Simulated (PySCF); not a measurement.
## Working out the ionisation energy of Hg

Hg [Xe] 4f14 5d10 6s2 (1S) → Hg⁺ [Xe] 4f14 5d10 6s1 (2S). Calculation: PySCF 2.14, in x2c-TZVPPall with one added diffuse shell each of s, p, d, f type (12s8p8d4f1g, 113 functions); scalar relativity by spin-free X2C-1e. Frozen: [Kr] 4d10 4f14. Energies in hartree (1 hartree = 27.21139 eV):

```tsv
part	Hg (lower)	Hg⁺ (upper)
UHF	-19619.907116	-19619.594126
CCSD correlation	-0.610469	-0.550605
(T)	-0.020736	-0.015056
```

Problem. What does Hartree-Fock give?

Solution. (-19619.594126) − (-19619.907116) = 0.312990 hartree = 8.517 eV.

Problem. What do CCSD and CCSD(T) give?

Solution. The CCSD correlation energies differ by 0.059864 hartree = 1.629 eV and the triples by 0.005680 hartree = 0.155 eV, so CCSD gives 10.146 eV and CCSD(T) 10.301 eV.

Measured between the centres of the two terms (NIST): 10.438 eV, so CCSD(T) (valence and next inner shell) is off by -0.137 eV.

What remains against the reference includes basis incompleteness, the frozen core and higher excitations.
